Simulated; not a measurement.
Fr55+, 32 electrons, occupied as [Ar] 3d10 4s2 4p2.

All-electron calculation, Dirac Kohn-Sham, exchange-only PBE, spin-unpolarised, spherical densities, finite nucleus; open shells fill j = l - 1/2 first; Fermi nuclear charge, rms radius 5.6951 fm. Program: a radial shooting solver on a logarithmic mesh with Libxc functionals.

Energy parts (hartree):
total: -21938.3740
kinetic: 26549.2326
electron-nucleus: -52022.6828
Hartree: 3843.2592
exchange: -308.1831

Orbitals (lengths in bohr, moments of r in powers of bohr; <r^-3> diverges for s and p1/2; r(90%) holds 90 % of the orbital's charge):
orbital  occ.  eigenvalue (hartree)      <r>  r(90%)  <r^-3>  <1/r>
1s1/2       2             -3830.809  0.01480  0.0273       -  111.3
2s1/2       2             -792.9384  0.06138  0.0967       -  27.87
2p1/2       2             -768.3866  0.05002  0.0841       -  27.83
2p3/2       4             -661.0959  0.05952  0.0967   29000  21.41
3s1/2       2             -275.8079   0.1572   0.231       -  10.38
3p1/2       2             -264.9137   0.1478   0.223       -  10.29
3p3/2       4             -239.5629   0.1639   0.244    7354  8.606
3d3/2       4             -222.3739   0.1414   0.219    1304  8.487
3d5/2       6             -217.0039   0.1462   0.225    1037  8.128
4s1/2       2             -134.5496   0.3120   0.442       -  5.039
4p1/2       2             -129.7645   0.3067   0.439       -  4.968
4p3/2       0             -121.0673   0.3294   0.470    2614  4.380

The highest occupied level is 4p1/2 at -3531.1 eV. The density falls to 0.001 e/bohr^3 at r = 0.79 bohr. The electron density at the nucleus is 4.097e+06 e/bohr^3. Summed over all electrons, <r^2> = 0.9410 bohr^2, which gives a Langevin (diamagnetic) susceptibility term of -0.745 x 10^-6 cm^3/mol. For comparison, the ionisation energy in NIST's Atomic Spectra Database is 3556 eV (theoretical). In exact Kohn-Sham theory the highest level is minus the ionisation energy, but local and semilocal functionals leave it too shallow, through self-interaction and a potential that decays too fast; potentials with the right tail come closer.

Beside tabulated values, note that spin-unpolarised runs miss the spin-polarisation part of the exchange energy of open shells.

The run behind this took 0.09 s on one thread (processor not recorded).
